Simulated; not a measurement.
Kinetic energies: the exact non-interacting value of the Kohn-Sham orbitals and orbital-free approximations, as 100 (|E| - |E exact|)/|E exact|, negative where the magnitude is too small. Species: F2+ [He] 2s2 2p3; Og [Rn] 5f14 6d10 7s2 7p6; Fr+ [Rn]. All-electron calculation, non-relativistic Kohn-Sham, PBE, spin-polarised, spherical densities, point nucleus. Program: a radial shooting solver on a logarithmic mesh with Libxc functionals. Every spin shell is full or empty, so the densities are truly spherical. Functionals are evaluated on that one density, not self-consistently.

functional           F2+       Og      Fr+
exact (hartree)  97.5520  46322.7  22474.7
Thomas-Fermi       -8.76    -4.08    -4.48
von Weizsacker    -23.08   -68.94   -65.59
TF + vW           +68.17   +26.98   +29.93
TF + vW/9          -0.21    -0.63    -0.65
LC94               +0.13    +0.03    +0.04
APBEK              +0.21    +0.04    +0.06
revAPBEK           +0.80    +0.15    +0.19
Perdew 92          -0.19    -0.62    -0.65
Thakkar            +0.15    -0.89    -0.79
PG1               +35.56   +10.68   +12.02

Time and hardware: 3 timed runs behind this took 0.1 to 0.4 s of wall time each, on one thread (processor not recorded).
